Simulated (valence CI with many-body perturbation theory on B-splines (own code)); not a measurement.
## Which ion has this spectrum?

A relativistic CI+MBPT calculation for an atom or ion with 31 electrons gives these levels (eV):

```csv
J,Parity,E,g
1/2,odd,0.00,0.65
1/2,even,141.31,2.09
3/2,odd,280.47,1.33
3/2,even,403.00,1.63
5/2,even,414.60,1.34
3/2,even,430.09,1.00
1/2,even,432.52,1.28
3/2,even,501.06,0.80
5/2,even,556.69,1.20
3/2,odd,570.56,1.32
3/2,odd,612.66,0.51
5/2,odd,623.48,1.02
1/2,odd,640.65,0.41
3/2,odd,643.56,1.26
```

The energies are calculated, and their last digits are not significant.

Question: Which is it?
A. U61+
B. Th59+
C. Fr56+
D. Ac58+

Answer: B. Th59+, ground level (4s^2 4p1/2) J=1/2.

The run behind this took 2.5 min (wall time) on one thread of Intel Xeon Platinum 8259CL (Skylake/Cascade Lake). The host was shared with other jobs.
